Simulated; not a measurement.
Gas-phase electronic energies from the program, PBE0-D4/def2-TZVP geometries. CCSD(T)/CBS adds triple-zeta CCSD(T) − MP2 to the extrapolated MP2 energy (def2 sets, frozen cores). This one scheme is used for every species. DFT in def2-TZVPP. B3LYP here is the variant with VWN-RPA as its local correlation; programs differ in this. Each species was taken in one conformer, which may not be the lowest.

Consider the formal exchange of groups at the Si–C bond: `B[SiH](C)CC` + SiH₄ → `B[SiH](C)[SiH3]` + `CC`.

| level | ΔE (kJ/mol) |
| --- | --- |
| PBE0-D4 | -30.9 |
| B3LYP | -25.1 |
| SCS-MP2/def2-TZVPP | -11.9 |
| MP2/CBS(def2) | -14.1 |

(1) What does CCSD(T)/CBS give? (An estimate is asked.)

Largest T1 diagnostic among the species: 0.013.

## Answers

(1) Computed: -18.6 kJ/mol. The listed levels differ from it by -12.3, -6.5, 6.7, 4.5 kJ/mol.

From PBE to PBE0 (25 % exact exchange), in def2-TZVPP and without D4, ΔE moves by +5.0 kJ/mol.

CCSD(T)/CBS has its own doubt, a few kJ/mol and more with outer-core shells, so smaller differences from it don't rank the levels.

Wall-clock times of runs on species here (5 to 16 atoms): PBE0-D4/def2-TZVPP single point (4 runs), 0.45 to 3.3 s each; CCSD(T)/def2-TZVPP single point (4 runs), 1 s to 9.3 min each. They ran on 2 to 4 threads of AMD EPYC 9R14 or Arm Neoverse V1 (where recorded). Some hosts were shared, and the program was a development build.
